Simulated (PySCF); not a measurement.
# SMILES [SiH3][C@H]1CC[Si@@H]1[SiH2]Cl, C3H11ClSi3

Geometry:
```json
{"atom": "Si1", "x (Å)": "1.748", "y (Å)": "1.393", "z (Å)": "-1.308"}
{"atom": "C2", "x (Å)": "0.540", "y (Å)": "0.055", "z (Å)": "-0.730"}
{"atom": "C3", "x (Å)": "1.176", "y (Å)": "-1.244", "z (Å)": "-0.186"}
{"atom": "C4", "x (Å)": "0.229", "y (Å)": "-1.540", "z (Å)": "0.990"}
{"atom": "Si5", "x (Å)": "-0.501", "y (Å)": "0.232", "z (Å)": "0.882"}
{"atom": "Si6", "x (Å)": "-2.780", "y (Å)": "0.578", "z (Å)": "0.763"}
{"atom": "Cl7", "x (Å)": "-3.622", "y (Å)": "-0.545", "z (Å)": "-0.698"}
{"atom": "H8", "x (Å)": "2.577", "y (Å)": "0.884", "z (Å)": "-2.405"}
{"atom": "H9", "x (Å)": "2.615", "y (Å)": "1.774", "z (Å)": "-0.190"}
{"atom": "H10", "x (Å)": "0.987", "y (Å)": "2.558", "z (Å)": "-1.767"}
{"atom": "H11", "x (Å)": "-0.127", "y (Å)": "-0.190", "z (Å)": "-1.562"}
{"atom": "H12", "x (Å)": "2.188", "y (Å)": "-1.063", "z (Å)": "0.176"}
{"atom": "H13", "x (Å)": "1.224", "y (Å)": "-2.044", "z (Å)": "-0.926"}
{"atom": "H14", "x (Å)": "-0.487", "y (Å)": "-2.321", "z (Å)": "0.741"}
{"atom": "H15", "x (Å)": "0.737", "y (Å)": "-1.844", "z (Å)": "1.903"}
{"atom": "H16", "x (Å)": "0.125", "y (Å)": "1.135", "z (Å)": "1.867"}
{"atom": "H17", "x (Å)": "-3.499", "y (Å)": "0.224", "z (Å)": "1.988"}
{"atom": "H18", "x (Å)": "-3.138", "y (Å)": "1.963", "z (Å)": "0.450"}
```

Computed, not measured: TDDFT PBE0/def2-SVPD circular dichroism and optical rotation, one conformer, gas phase (PySCF 2.14.0). Geometry: GFN2-xTB.

The molecule is flexible and this is one conformer; a measurement averages over conformers.

Question: Draw the ECD and absorption spectra from the lowest 12 states, each a Gaussian of half-width 0.35 eV at 1/e height.

Answer: 
```csv
E (eV),λ (nm),Δε (L mol⁻¹ cm⁻¹),ε (L mol⁻¹ cm⁻¹)
5.40,230,+1.14,432
5.50,225,+2.58,950
5.60,221,+4.96,1790
5.70,218,+8.05,2890
5.80,214,+10.89,4030
5.90,210,+12.00,4890
6.00,207,+10.18,5220
6.10,203,+5.24,4990
6.20,200,-1.76,4370
6.30,197,-9.18,3600
6.40,194,-15.52,2910
6.50,191,-19.74,2460
6.60,188,-21.24,2320
6.70,185,-19.95,2540
6.80,182,-16.51,3120
6.90,180,-12.19,4010
7.00,177,-8.48,5000
7.10,175,-6.65,5780
7.20,172,-7.22,6040
```
Δε uses R in velocity form, ε uses f in length form. Only the states computed contribute, so the short-wavelength end is incomplete.

Cost: the PySCF run behind this (18 atoms in its input) needed 2.1 min of wall time on one thread of Arm Neoverse V2, with a peak memory of 1.1 GiB. The host was shared with other jobs.
